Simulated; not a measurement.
Consider the ligand exchange at a Zn–C bond: `FC[CH2][ZnH]` + `S[SiH2][TeH]` → `[ZnH][S][SiH2][TeH]` + `CCF`.

Isolated molecules relaxed with PBE0-D4/def2-TZVP; ΔE leaves out vibrations. CCSD(T)/CBS adds triple-zeta CCSD(T) − MP2 to the extrapolated MP2 energy (def2 sets, frozen cores). DFT in def2-TZVPP. Elements past krypton have def2 core potentials. For Te outer-core shells are correlated without core-valence functions, which leaves a few kJ/mol of doubt a bond. Scalar relativity is left out up to krypton. Each species was taken in one conformer, which may not be the lowest. Close contacts that the SMILES don't draw, and that count in the energies: Te···Zn 3.02 Å in `[ZnH][S][SiH2][TeH]`.

`FC[CH2][ZnH]`:

Cartesian coordinates in Å:
```
F -1.594 -0.207 0.401
C -0.796 0.485 -0.552
C 0.653 0.145 -0.353
Zn 0.732 -0.947 1.286
H -1.190 0.183 -1.524
H -1.011 1.543 -0.392
H 1.059 -0.432 -1.187
H 1.271 1.038 -0.237
H 0.874 -1.807 2.558
```

`S[SiH2][TeH]`:

Z-matrix (Å, degrees):
```
Si
Te 1 2.496
S 1 2.132 2 109.4
H 1 1.482 2 112.9 3 115.0
H 1 1.484 2 107.9 3 -123.5
H 2 1.659 1 91.3 3 150.9
H 3 1.344 1 94.6 2 -57.3
```

`[ZnH][S][SiH2][TeH]`:

Z-matrix (Å, degrees):
```
Si
S 1 2.090
Te 1 2.540 2 108.8
H 1 1.484 2 113.6 3 120.6
H 1 1.486 2 114.6 3 -113.0
Zn 2 2.237 1 91.5 3 13.5
H 3 1.659 1 91.0 2 71.3
H 6 1.541 2 156.2 1 174.2
```

`CCF`:

```xyz
8

C     0.760    0.005   -0.119
C    -0.712    0.000    0.184
F    -1.441   -0.088   -0.992
H     1.331    0.074    0.810
H     1.023    0.858   -0.748
H     1.053   -0.911   -0.635
H    -1.022    0.918    0.693
H    -0.992   -0.856    0.806
```

```
          level  ΔE (kJ/mol)  difference from CCSD(T)/CBS
         PBE-D4       -143.8                          9.4
         B97M-V       -147.2                          6.0
         revPBE       -137.1                         16.1
           PBE0       -148.3                          4.9
        r2SCANh       -151.5                          1.7
        r2SCAN0       -154.6                         -1.4
        LC-ωPBE       -142.7                         10.5
 MP2/def2-TZVPP       -146.1                          7.1
CCSD/def2-TZVPP       -141.7                         11.5
  MP2/CBS(def2)       -156.7                         -3.5
    CCSD(T)/CBS       -153.2                            0
```

Largest T1 diagnostic among the species: 0.014.

From PBE to PBE0 (25 % exact exchange), in def2-TZVPP and without D4, ΔE moves by −8.6 kJ/mol. The D4 term adds −7.0 kJ/mol with B3LYP and −3.7 kJ/mol with PBE0; it sums over pairs of atoms, weighted by their polarisabilities, and B3LYP, whose exchange is more repulsive, gets the larger term. In def2-TZVPP, CCSD(T) changes the Hartree–Fock value by +11.7 kJ/mol (the triples alone add −0.9 kJ/mol) and MP2 changes it by +8.2 kJ/mol.

CCSD(T)/CBS has its own doubt, a few kJ/mol and more with outer-core shells, so smaller differences from it don't rank the levels.

B3LYP here is the variant with VWN-RPA as its local correlation; programs differ in this.

Wall-clock times of runs on species here (7 to 9 atoms): PBE-D4/def2-TZVPP single point (4 runs), 1.6 to 3.1 s each on 2 to 4 threads; LC-wPBE/def2-TZVPP single point (3 runs), 2 to 3.2 s each on 2 to 4 threads; PBE0-D4/def2-TZVPP single point (4 runs), 1.6 to 3.5 s each on 2 to 4 threads; PBE0-D4/def2-TZVP relaxation (4 runs), 9.5 to 58 s each on 2 to 4 threads; CCSD(T)/def2-TZVPP single point (2 runs), 9.5 to 85 s each on 2 threads; PBE0-D4/def2-TZVP vibrational analysis (4 runs), 30 s to 2.1 min each on 2 to 4 threads. They ran on various Arm Neoverse and Intel Xeon processors (where recorded). Some hosts were shared with other jobs. The program was a development build.
